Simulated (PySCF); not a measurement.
A series of related molecules.

All values: PBE0/def2-SVPD (PySCF) at GFN2-xTB geometries, gas phase, one conformer each. Core orbitals are frozen in the response; Δα² is half the sum of the squared differences of the principal polarisabilities.

Task: Rank by polarisability anisotropy Δα, highest first.
A. `[CH2:1]=[CH:2][CH2:3][O:4][C@@H:5]1[CH2:6][SiH2:7]1` with C1–C2–C3–O4 -133°, C2–C3–O4–C5 68°, C3–O4–C5–C6 158°
B. `[SiH3:1][CH2:2][CH2:3][O:4][C@H:5]1[CH2:6][SiH2:7]1` with Si1–C2–C3–O4 34°, C2–C3–O4–C5 -168°, C3–O4–C5–C6 75°
C. `[CH3:1][CH2:2][SiH2:3][O:4][C@@H:5]1[CH2:6][SiH2:7]1` with C1–C2–Si3–O4 -177°, C2–Si3–O4–C5 -177°, Si3–O4–C5–C6 -164°

Result: C (4.99 Å³), B (4.52 Å³), A (3.35 Å³).

Task: Rank by dipole moment, lowest first.
A. `[CH3:1][SiH2:2][CH2:3][O:4][C@@H:5]1[CH2:6][SiH2:7]1` with C1–Si2–C3–O4 179°, Si2–C3–O4–C5 -177°, C3–O4–C5–C6 159°
B. `[SiH3:1][CH2:2][CH2:3][O:4][C@H:5]1[CH2:6][SiH2:7]1` with Si1–C2–C3–O4 34°, C2–C3–O4–C5 -168°, C3–O4–C5–C6 75°
C. `[CH2:1]=[CH:2][CH2:3][O:4][C@@H:5]1[CH2:6][SiH2:7]1` with C1–C2–C3–O4 -133°, C2–C3–O4–C5 68°, C3–O4–C5–C6 158°
D. `[CH3:1][CH2:2][SiH2:3][O:4][C@@H:5]1[CH2:6][SiH2:7]1` with C1–C2–Si3–O4 -177°, C2–Si3–O4–C5 -177°, Si3–O4–C5–C6 -164°

Result: D (0.28 D), C (1.07 D), A (1.45 D), B (1.78 D).

All values together:

```json
{"SMILES": "C=CCO[C@@H]1C[SiH2]1", "formula": "C5H10OSi", "μ (D)": "1.07", "HOMO (eV)": "-6.40", "LUMO (eV)": "0.01", "α (Å³)": "13.77", "Δα (Å³)": "3.35", "electrons": "62", "α per electron (Å³)": "0.222"}
{"SMILES": "C[SiH2]CO[C@@H]1C[SiH2]1", "formula": "C4H12OSi2", "μ (D)": "1.45", "HOMO (eV)": "-6.38", "LUMO (eV)": "0.12", "α (Å³)": "16.22", "Δα (Å³)": "4.94", "electrons": "72", "α per electron (Å³)": "0.225"}
{"SMILES": "[SiH3]CCO[C@H]1C[SiH2]1", "formula": "C4H12OSi2", "μ (D)": "1.78", "HOMO (eV)": "-6.93", "LUMO (eV)": "0.07", "α (Å³)": "15.86", "Δα (Å³)": "4.52", "electrons": "72", "α per electron (Å³)": "0.220"}
{"SMILES": "CC[SiH2]O[C@@H]1C[SiH2]1", "formula": "C4H12OSi2", "μ (D)": "0.28", "HOMO (eV)": "-6.41", "LUMO (eV)": "0.13", "α (Å³)": "15.80", "Δα (Å³)": "4.99", "electrons": "72", "α per electron (Å³)": "0.220"}
```

Conformers: `[CH2:1]=[CH:2][CH2:3][O:4][C@@H:5]1[CH2:6][SiH2:7]1` with C1–C2–C3–O4 -133°, C2–C3–O4–C5 68°, C3–O4–C5–C6 158°; `[CH3:1][SiH2:2][CH2:3][O:4][C@@H:5]1[CH2:6][SiH2:7]1` with C1–Si2–C3–O4 179°, Si2–C3–O4–C5 -177°, C3–O4–C5–C6 159°; `[SiH3:1][CH2:2][CH2:3][O:4][C@H:5]1[CH2:6][SiH2:7]1` with Si1–C2–C3–O4 34°, C2–C3–O4–C5 -168°, C3–O4–C5–C6 75°; `[CH3:1][CH2:2][SiH2:3][O:4][C@@H:5]1[CH2:6][SiH2:7]1` with C1–C2–Si3–O4 -177°, C2–Si3–O4–C5 -177°, Si3–O4–C5–C6 -164°.

Run times: 4 timed runs behind this (TDDFT PBE0/def2-SVPD; inputs of 17 to 19 atoms) took 56 s to 2.6 min of wall time each, on one thread of various Arm Neoverse and Intel Xeon processors. The hosts were shared, so the times are rough.
